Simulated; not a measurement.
The numbers below are computed, except where a source is named.
All-electron atom: the astatine ion At4+ in [Hg] 6p1.

Level of theory: scalar-relativistic Kohn-Sham, LB94 model potential, spin-polarised, spherical densities, finite nucleus; open shells are filled with parallel spins first (spin-orbit coupling, left out, can overturn this in heavy ions); Fermi nuclear charge, rms radius 5.5391 fm (a radial shooting solver on a logarithmic mesh with Libxc functionals).

Energy parts (eV):
part                   energy
kinetic             711861.64
electron-nucleus  -1556876.16
Hartree             234201.83
(The LB94 potential has no energy functional, so no total or exchange-correlation energy is given.)

Orbitals (lengths in bohr, moments of r in powers of bohr; r(max) is where P^2 peaks):
orbital  occ.  eigenvalue (eV)    r(max)      <r>
1s up       1        -96210.17  0.009295  0.01527
1s down     1        -96210.17  0.009295  0.01527
2s up       1        -17503.60   0.05427  0.06421
2s down     1        -17503.58   0.05427  0.06421
2p up       3        -14906.22   0.04551  0.05872
2p down     3        -14906.20   0.04551  0.05872
3s up       1        -4316.305    0.1532   0.1657
3s down     1        -4316.282    0.1532   0.1657
3p up       3        -3579.043    0.1541   0.1682
3p down     3        -3579.020    0.1541   0.1682
3d up       5        -2858.677    0.1256   0.1525
3d down     5        -2858.657    0.1256   0.1525
4s up       1        -1055.030    0.3436   0.3636
4s down     1        -1055.000    0.3436   0.3636
4p up       3        -814.5115    0.3639   0.3887
4p down     3        -814.4896    0.3639   0.3887
4d up       5        -545.3794    0.3689   0.4062
4d down     5        -545.3635    0.3689   0.4062
4f up       7        -250.6833    0.3273   0.4159
4f down     7        -250.6666    0.3273   0.4159
5s up       1        -237.9938    0.7320   0.7842
5s down     1        -237.9364    0.7319   0.7844
5p up       3        -167.5515    0.8165   0.8906
5p down     3        -167.5381    0.8167   0.8914
5d down     5         -89.7503    0.9638    1.107
5d up       5         -89.5950    0.9624    1.104
6s down     1         -66.3552     1.641    1.782
6s up       1         -65.8506     1.640    1.786
6p down     0         -49.8373     1.949    2.127
6p up       1         -49.4457     1.955    2.136

The highest occupied level is 6p up at -49.446 eV. The configuration is held as typed, so some empty levels lie below it. The spin density at the nucleus is -0.893 e/bohr^3 (1s -0.578, 2s 0.568, 3s 0.435, 4s 0.550, 5s 0.366, 6s -2.233).

Time and hardware: the calculation behind this needed 0.26 s of wall time on one thread (processor not recorded).
